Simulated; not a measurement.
`BB(C)[SiH2]F` + `CSC=O` → `BSC=O` + `CB(C)[SiH2]F`  (formal exchange of groups at a B–B bond)

Calculated with an electronic-structure code (gas phase, PBE0-D4/def2-TZVP geometries, no zero-point term in ΔE). CBS: MP2 limit from def2 TZ/QZ plus the TZ coupled-cluster correction, frozen cores. DFT in def2-TZVPP. B3LYP here is the variant with VWN-RPA as its local correlation; programs differ in this. Each species was taken in one conformer, which may not be the lowest.

`BB(C)[SiH2]F`:

Cartesian coordinates in Å:
```
B -0.396 -1.733 -0.562
B 0.161 -0.342 0.043
C 1.308 -0.003 1.053
Si -0.889 1.269 -0.599
F -2.165 0.919 -1.514
H -1.277 -2.353 -0.031
H -0.043 -2.137 -1.636
H 2.152 -0.695 1.016
H 1.679 1.025 1.030
H 0.846 -0.142 2.044
H -1.387 2.055 0.565
H 0.011 2.138 -1.410
```

`CSC=O`:

Z-matrix (Å, degrees):
```
C
S 1 1.795
H 1 1.089 2 110.1
H 1 1.089 2 106.9 3 -119.6
H 1 1.089 2 110.1 3 120.9
C 2 1.751 1 99.5 3 -60.3
O 6 1.199 2 125.6 1 0.0
H 6 1.106 2 111.0 1 -180.0
```

`BSC=O`:

Z-matrix (Å, degrees):
```
B
S 1 1.767
H 1 1.189 2 117.6
H 1 1.194 2 119.6 3 -180.0
C 2 1.805 1 100.5 3 -180.0
O 5 1.187 2 123.0 1 180.0
H 5 1.106 2 112.2 1 -0.0
```

`CB(C)[SiH2]F`:

```xyz
13

C     0.605    0.052   -1.553
B     0.039   -0.146   -0.116
C    -0.195   -1.575    0.469
Si   -0.402    1.441    1.055
F    -0.271    2.842    0.268
H     1.686    0.217   -1.409
H     0.509   -0.821   -2.204
H     0.248    0.946   -2.069
H     0.468   -2.335    0.045
H    -0.197   -1.658    1.558
H    -1.212   -1.848    0.141
H    -1.794    1.370    1.585
H     0.516    1.515    2.229
```

| level | ΔE (kJ/mol) | difference from CCSD(T)/CBS |
| --- | --- | --- |
| PBE-D4 | -120.0 | 13.4 |
| r2SCAN-D4 | -123.4 | 10.0 |
| PBE0-D4 | -125.5 | 7.9 |
| B3LYP-D4 | -125.0 | 8.4 |
| ωB97X-V | -126.8 | 6.6 |
| ωB97M-V | -131.0 | 2.4 |
| B2PLYP | -131.0 | 2.4 |
| PBE | -120.2 | 13.2 |
| r2SCAN | -123.4 | 10.0 |
| PBE0 | -125.6 | 7.8 |
| B3LYP | -125.5 | 7.9 |
| HF/def2-TZVPP | -132.5 | 0.9 |
| MP2/def2-TZVPP | -139.9 | -6.5 |
| SCS-MP2/def2-TZVPP | -137.0 | -3.6 |
| CCSD/def2-TZVPP | -134.9 | -1.5 |
| CCSD(T)/def2-TZVPP | -135.4 | -2.0 |
| HF/def2-QZVPP | -132.3 | 1.1 |
| MP2/def2-QZVPP | -138.6 | -5.2 |
| SCS-MP2/def2-QZVPP | -135.9 | -2.5 |
| HF/CBS(def2) | -132.2 | 1.2 |
| MP2/CBS(def2) | -137.8 | -4.4 |
| CCSD/CBS(def2) | -132.9 | 0.5 |
| CCSD(T)/CBS | -133.4 | 0 |

Largest T1 diagnostic among the species: 0.018.

From PBE to PBE0 (25 % exact exchange), in def2-TZVPP and without D4, ΔE moves by −5.4 kJ/mol.

CCSD(T)/CBS has its own doubt, a few kJ/mol and more with outer-core shells, so smaller differences from it don't rank the levels.

Wall times of runs on species here (7 to 13 atoms): PBE-D4/def2-TZVPP single point (4 runs), 2.2 to 2.5 s each; B3LYP-D4/def2-TZVPP single point (4 runs), 3.1 to 4.4 s each; wB97X-V/def2-TZVPP single point (4 runs), 6 to 8 s each; wB97M-V/def2-TZVPP single point (4 runs), 8.5 to 11 s each; PBE0-D4/def2-TZVP relaxation (4 runs), 28 to 37 s each; PBE0-D4/def2-TZVP vibrational analysis (3 runs), 78 s to 2.1 min each. They ran on 2 to 4 threads of Arm Neoverse V1 or Intel Xeon Platinum 8488C. The hosts were shared, so the times are rough. The program was a development build.
